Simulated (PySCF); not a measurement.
CH₇ClFNSi₂, SMILES CN[SiH2][Si@@H](F)Cl. Atoms are numbered in the order given.

```xyz
13

C     -3.2398    -1.0913    -0.5772
N     -1.7860    -1.0672    -0.5657
Si    -0.8119     0.2670    -1.0920
Si     1.2679     0.0080    -0.0416
F      2.3034     1.1538    -0.5621
Cl     1.0146     0.2593     2.0034
H     -3.6324    -1.7172     0.2422
H     -3.6747    -1.4649    -1.5253
H     -3.6287    -0.0729    -0.4186
H     -1.3677    -1.9928    -0.5674
H     -1.4522     1.5265    -0.6167
H     -0.5990     0.4043    -2.5726
H      1.9335    -1.3075    -0.2450
```

Geometry: B3LYP-D3(BJ)/def2-SVP. The structure was generated by enumeration; whether it is a known compound was not checked. The values are those of a single conformer.

All values below come from M06-2X/def2-TZVP (PySCF).

ESP charges are fitted to the potential on shells at 1.4 to 2.0 van der Waals radii. Atomic charges (e):

```
atom  ESP fit  Mulliken  Löwdin    IAO  meta-Löwdin
----  -------  --------  ------  -----  -----------
C1        ___     -0.30   -0.36  -0.29        -0.21
N2        ___     -0.50   -0.15  -0.70        -0.59
Si3       ___      0.21    0.09   0.63         0.52
Si4      0.20      0.54   -0.18   0.99         0.88
F5        ___     -0.34   -0.03  -0.55        -0.52
Cl6     -0.13     -0.23    0.21  -0.33        -0.31
H7        ___      0.14    0.11   0.14         0.11
H8        ___      0.14    0.11   0.12         0.10
H9        ___      0.14    0.12   0.14         0.12
H10      0.36      0.24    0.17   0.26         0.23
H11     -0.03      0.00   -0.02  -0.12        -0.09
H12     -0.06     -0.03   -0.04  -0.16        -0.12
H13      0.00     -0.02   -0.04  -0.14        -0.11
```

Complete the blanks. (An estimate is asked for; the answer gives what the named calculation found.)


- C1, ESP fit: -0.21
- N2, ESP fit: -0.60
- Si3, ESP fit: 0.32
- F5, ESP fit: -0.19
- H7, ESP fit: 0.11
- H8, ESP fit: 0.11
- H9, ESP fit: 0.13

Give the Mayer and Wiberg (Löwdin basis) orders of the bonds. (The exact figures need the calculation; the answer reports its results.)


| bond | Mayer | Wiberg |
|---|---|---|
| C1–N2 | 0.93 | 1.42 |
| N2–Si3 | 1.13 | 1.44 |
| Si3–Si4 | 0.92 | 1.06 |
| Si4–F5 | 1.05 | 1.68 |
| Si4–Cl6 | 1.16 | 1.81 |
| C1–H7 | 0.97 | 0.93 |
| C1–H8 | 0.97 | 0.93 |
| C1–H9 | 0.97 | 0.92 |
| N2–H10 | 0.91 | 0.89 |
| Si3–H11 | 0.95 | 0.92 |
| Si3–H12 | 0.93 | 0.93 |
| Si4–H13 | 0.93 | 0.94 |
